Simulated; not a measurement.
All-electron atom: Fl in [Rn] 5f14 6d10 7s1.75 7p2 6f0.25 (fractional occupations, a model configuration).

Method: Dirac Kohn-Sham, exchange-only PBE, spin-unpolarised, spherical densities, finite nucleus; open shells fill j = l - 1/2 first; Fermi nuclear charge, rms radius 6.1 fm (estimated from 0.836 A^(1/3) + 0.57 fm); computed with a radial shooting solver on a logarithmic mesh with Libxc functionals.

Energy parts (eV):
part                   energy
total             -1353457.33
kinetic            1973308.93
electron-nucleus  -3786341.92
Hartree             479223.96
exchange            -19648.31

Orbitals (lengths in bohr, moments of r in powers of bohr):
orbital  occ.  eigenvalue (eV)      <r^2>       <r^4>
1s1/2       2        -200920.0  0.0001322   5.567e-08
2s1/2       2        -41183.41   0.001869   6.574e-06
2p1/2       2        -40232.42   0.001187   3.359e-06
2p3/2       4        -28218.92   0.002335  0.00001081
3s1/2       2        -11078.93    0.01242   0.0002384
3p1/2       2        -10590.88    0.01077   0.0001901
3p3/2       4        -7677.711    0.01675   0.0004403
3d3/2       4        -6891.222    0.01222   0.0002636
3d5/2       6        -6405.348    0.01373   0.0003246
4s1/2       2        -3191.300    0.05586    0.004469
4p1/2       2        -2947.200    0.05390    0.004262
4p3/2       4        -2112.513    0.07781    0.008741
4d3/2       4        -1728.490    0.07359    0.008218
4d5/2       6        -1596.448    0.08030    0.009730
4f5/2       6        -1093.151    0.06831    0.007842
4f7/2       8        -1054.076    0.07124    0.008481
5s1/2       2        -841.6063     0.2147     0.06394
5p1/2       2        -730.6786     0.2215     0.06900
5p3/2       4        -488.6718     0.3156      0.1399
5d3/2       4        -326.0116     0.3532      0.1819
5d5/2       6        -292.1961     0.3858      0.2170
6s1/2       2        -158.9895     0.8748       1.067
6p1/2       2        -117.8723     0.9882       1.390
5f5/2       6         -99.3049     0.5154      0.4355
5f7/2       8         -91.9354     0.5402      0.4801
6p3/2       4         -65.3420      1.526       3.377
6d3/2       4         -18.0942      2.573       11.06
7s1/2    1.75         -14.1709      5.528       47.53
6d5/2       6         -13.8226      3.021       15.77
7p1/2       2          -5.8817      9.221       149.0
7p3/2       0          -2.3337      21.70       855.5
7d3/2       0          -0.2007       1059     1479000
7d5/2       0          -0.2006       1060     1481000
6f5/2    0.25          -0.1118       1498     3067000
6f7/2       0          -0.1118       1498     3067000

The highest occupied level is 6f5/2 at -0.112 eV. The configuration is held as typed, so some empty levels lie below it. The density falls to 0.001 e/bohr^3 at r = 4.45 bohr.

Timing: the run behind this took 0.28 s on one thread (processor not recorded).
